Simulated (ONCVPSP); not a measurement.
# What the settings do to the ONCV potential of Ac (Z = 89)

Base potential:

```
Element                 : Ac
Generator               : ONCVPSP 4.0.1
Type                    : optimised norm-conserving Vanderbilt (ONCV)
Functional              : LDA (Perdew-Wang 92)
Relativity              : scalar-relativistic
Frozen core             : [Xe] 4f14 5d10
Valence charge          : 11
Reference configuration : 6s2 6p6 6d1 7s1 (charge +1)
Partial waves           : 6s+7s: rc 2.55 bohr, ncon 3, nbas 6, qcut 4.6 1/bohr, 2 projectors; 6p: rc 3.05 bohr, ncon 3, nbas 6, qcut 3.7 1/bohr, 2 projectors, debl 1.6 Ha; 6d: rc 4.00 bohr, ncon 4, nbas 9, qcut 4.6 1/bohr, 2 projectors, debl 0.6 Ha; f scattering state at 0.31 Ha: rc 4.05 bohr, ncon 4, nbas 8, qcut 2.6 1/bohr, 3 projectors, debl 3.5 Ha
Local potential         : polynomial inside 2.50 bohr (lpopt 5, dvloc0 2 Ha)
Core correction         : Teter function, fcfact 2.25, rcfact 1.3
```

In the f channel the program set the typed energies aside and used -0.214, 3.286, 6.786 Ha.

All-electron outer shells of the reference configuration (LDA (PZ), scalar-relativistic, ld1.x):

```tsv
shell	level (eV)	outermost node (bohr)	outermost maximum (bohr)
6s	-46.67	0.83	1.45
6p	-26.05	0.95	1.75
7s	-8.93	1.89	3.57
6d	-7.64	1.17	2.58
```

Cutoffs, loose and tight: the cutoffs (Ha) at which the residual kinetic energy of the hardest occupied pseudo-wave falls to 1 and 0.1 mHa per electron. They do not see the model core or the augmentation charge, which bear on the density cutoff. Test errors are all-electron minus pseudo excitation energies from the reference, over the configurations 6s2 6p6 6d1 7s2; 6s2 6p6 6d1 7s0; 6s2 6p6 6d0 7s0; 5f1 6s2 6p6 6d0 7s1. A dash means not determined; rows that change the core or the reference have their own tests.

For the base: The cutoffs count occupied waves only; projector 3 of the f channel, the hardest unoccupied one, needs 35 Ha at the loose tolerance.

A true bound ghost makes a file unfit for plane-wave use even where its test errors are small: the radial tests pick states by their node count and pass the ghost by.

```csv
change,outcome,"cutoff, loose","cutoff, tight",bound ghosts,GHOST(+) flags above zero,largest test error (meV)
base,"generated, projector energies reset by the program",7.2 Ha,8.8 Ha,f,f,+533
"local potential polynomial inside 2.35 bohr (lpopt 4, dvloc0 -1 Ha)","generated, projector energies reset by the program",7.2 Ha,8.8 Ha,none,"s, f",+533
"core correction Teter function fitted to the true core (icmod 2), fcfact 0.3","generated, projector energies reset by the program",7.2 Ha,8.8 Ha,f,f,+533
"local potential polynomial inside 2.50 bohr (lpopt 5, dvloc0 1 Ha)","generated, projector energies reset by the program",7.2 Ha,8.8 Ha,none,f,+533
"core correction Teter function, fcfact 3.3, rcfact 1.3","generated, projector energies reset by the program",7.2 Ha,8.8 Ha,f,f,+533
f: qcut 3,"generated, projector energies reset by the program",7.2 Ha,8.8 Ha,none,f,+493
p: rc 4.14,"generated, projector energies reset by the program",7.2 Ha,8.8 Ha,f,f,+533
d: rc 2.62,"generated, projector energies reset by the program",7.2 Ha,8.8 Ha,f,f,+533
```

Timing: 8 timed runs behind this took 6.5 to 7.1 s of wall time each (median 6.8 s), on one thread (processor not recorded).
